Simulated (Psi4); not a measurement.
# SnHSCl (SMILES [SH][Sn][Cl]): methods side by side

SnHSCl has 4 atoms, charge 0, and is taken as a singlet. SMILES: `[SH][Sn][Cl]`. The coordinates come from a PBE0-D4/def2-TZVP relaxation.

Each level gives the vertical ionisation energy (to the doublet cation) (eV). The values are calculated.

| level | kind | program | value (eV) | CPU time (all runs) |
| --- | --- | --- | --- | --- |
| TPSS/def2-SVP (core potential) | meta-GGA | Psi4 | 9.29 | 1.8 min |
| BHLYP/def2-SVP (core potential) | global hybrid | Psi4 | 9.45 | 57 s |
| M06-2X/def2-SVP (core potential) | hybrid meta-GGA | Psi4 | 9.35 | 92 s |
| HSE06/def2-SVP (core potential) | range-separated hybrid | Psi4 | 9.46 | 56 s |
| wB97X-V/def2-SVP (core potential) | range-separated hybrid | Psi4 | 9.60 | 2.1 min |
| DSD-PBEP86/def2-SVP (core potential, density fitting for correlation) | double hybrid | Psi4 | 9.39 | 27 s |
| MP3/def2-SVP (core potential) | perturbation theory | Psi4 | 9.27 | 16 s |

Spin-orbit coupling is left out. The values span 9.27 to 9.60 eV. In the correlated wave-function rows the outer d shell of Sn is correlated, in sets not made for it. CPU times are rough (shared hosts, several kinds of processor and program).

Hardware used for the timed run behind this: one thread of Intel Xeon at 2.5 GHz (Skylake/Cascade Lake). The machine was shared with other jobs.
